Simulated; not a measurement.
Computed order of ionisation of astatine. At each step one electron was removed from each of the four highest sub-shells of the ion before, moves of one valence electron (up to charge 6) and the configuration listed by NIST were tried, and the lowest configuration was kept. Method: scalar-relativistic Kohn-Sham, BLYP, spin-polarised, spherical densities, finite nucleus; Fermi nuclear charge, rms radius of each element as measured or else 0.836 A^(1/3) + 0.57 fm; computed with a radial shooting solver on a logarithmic mesh with Libxc functionals. Open shells are filled with parallel spins first.

| species | lowest configuration found | NIST configuration | margin to the next tried (eV) | IE (eV) | NIST IE (eV) | kind |
|---|---|---|---|---|---|---|
| At | [Hg] 6p5 | same | 12.840 | 9.888 | 9.318 | exp. |
| At+ | [Hg] 6p4 | same | 13.525 | 17.712 | 17.88 | semi-emp. |
| At2+ | [Hg] 6p3 | same | 14.283 | 28.233 | 26.58 | semi-emp. |
| At3+ | [Hg] 6p2 | same | 13.053 | 37.641 | 39.650 | semi-emp. |
| At4+ | [Hg] 6p1 | same | 14.313 | 47.413 | 50.390 | semi-emp. |
| At5+ | [Hg] | same | 15.765 | 74.915 | 72 | theory |
| At6+ | [Xe] 4f14 5d10 6s1 | same | 17.684 | 88.259 | 85 | theory |
| At7+ | [Xe] 4f14 5d10 | same | 28.727 | 132.49 | 130 | theory |
| At8+ | [Xe] 4f14 5d9 | same | 79.894 | 152.01 | 149 | theory |
| At9+ | [Xe] 4f14 5d8 | same | 81.170 | 172.05 | 169 | theory |
| At10+ | [Xe] 4f14 5d7 | same | 82.468 | 192.56 | 192 | theory |
| At11+ | [Xe] 4f14 5d6 | same | 83.777 | 213.54 | 212 | theory |
| At12+ | [Xe] 4f14 5d5 | same | 85.071 | 240.83 | 236 | theory |
| At13+ | [Xe] 4f14 5d4 | same | 80.483 | 263.27 | 263 | theory |

Reference values: NIST Atomic Spectra Database (exp. = measured, semi-emp. = semi-empirical, theory = theoretical value adopted there). Open shells are spherical and high-spin; term and fine-structure splittings are not resolved. Spin-orbit splitting is averaged out at the scalar-relativistic level.

Beside tabulated values, note that scalar-relativistic runs lack spin-orbit coupling.

Run times: 15 timed runs behind this took 0.2 to 2.5 s of wall time each (median 0.21 s), on one thread (processor not recorded).
